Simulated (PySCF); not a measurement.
Cartesian coordinates in Å; atom numbers follow the order of the lines, from 1:
```xyz
21

C     3.1056    0.9383   -0.2524
C     2.9226   -0.2077    0.7243
O     1.6590   -0.7829    0.6633
Al    0.0189   -0.4808    0.3587
C    -1.4663   -1.7550    0.2811
C    -2.6488   -0.7659    0.2930
C    -2.3187    0.5186   -0.4928
C    -1.0038    1.1562   -0.0027
H     2.3907    1.7515   -0.0471
H     2.9452    0.5964   -1.2874
H     4.1224    1.3556   -0.1860
H     3.6784   -0.9892    0.5221
H     3.1217    0.1511    1.7527
H    -1.4422   -2.3138   -0.6733
H    -1.5323   -2.5110    1.0781
H    -3.5748   -1.2180   -0.1024
H    -2.8738   -0.4824    1.3381
H    -2.2147    0.2505   -1.5611
H    -3.1690    1.2207   -0.4409
H    -1.1770    1.7092    0.9402
H    -0.5893    1.8845   -0.7166
```

Geometry: PBE0-D3(BJ)/def2-SVP; GIAO shifts from PySCF 2.14.0 with density-fitted response routines, gas phase, non-relativistic, averaged over equivalent atoms.

At B3LYP/pcSseg-1 (208 basis functions, 64 s wall time on 1 thread of an Arm Neoverse N1, shared host):
```tsv
atoms	δ (ppm)
C2	64.4
C6/C7	30.2
C1	24.6
C5/C8	4.2
O3	103.3
Al4	141.4
H12/H13	4.16
H16/H17/H18/H19	1.47
H9/H10/H11	1.31
H14/H15/H20/H21	-0.09
```

Scale: ¹³C (179.24 ppm) and ¹H (31.38 ppm) against TMS; ¹⁷O (334.04 ppm) against H2O; ²⁷Al (484.83 ppm) vs AlH4- (reference shieldings calculated alike).

Question: Estimate the result of repeating the calculation with PBE0/pcSseg-1.

Answer: 
```json
{"atoms": "C2", "δ at PBE0/pcSseg-1": "62.8", "change": "-1.6"}
{"atoms": "C6/C7", "δ at PBE0/pcSseg-1": "28.6", "change": "-1.6"}
{"atoms": "C1", "δ at PBE0/pcSseg-1": "23.8", "change": "-0.8"}
{"atoms": "C5/C8", "δ at PBE0/pcSseg-1": "3.6", "change": "-0.6"}
{"atoms": "O3", "δ at PBE0/pcSseg-1": "95.3", "change": "-8.0"}
{"atoms": "Al4", "δ at PBE0/pcSseg-1": "138.2", "change": "-3.2"}
{"atoms": "H12/H13", "δ at PBE0/pcSseg-1": "4.11", "change": "-0.05"}
{"atoms": "H16/H17/H18/H19", "δ at PBE0/pcSseg-1": "1.45", "change": "-0.02"}
{"atoms": "H9/H10/H11", "δ at PBE0/pcSseg-1": "1.29", "change": "-0.02"}
{"atoms": "H14/H15/H20/H21", "δ at PBE0/pcSseg-1": "-0.08", "change": "+0.01"}
```

Referencing at the same level of theory: ¹³C (σ = 184.41 ppm) and ¹H (σ = 31.27 ppm) against TMS; H2O for ¹⁷O (σ = 334.56 ppm); ²⁷Al (σ = 489.28 ppm) against AlH4-.

The largest change is at O3 (oxygen bonded to C, Al). Cost: 208 basis functions, 68 s wall time on 1 thread of an Arm Neoverse N1, shared host. The order of the carbon signals is the same at both levels.

Experimental scales use liquid or dissolved standards, which lie at an offset from isolated H2O (liquid H2O: subtract about 36 ppm).
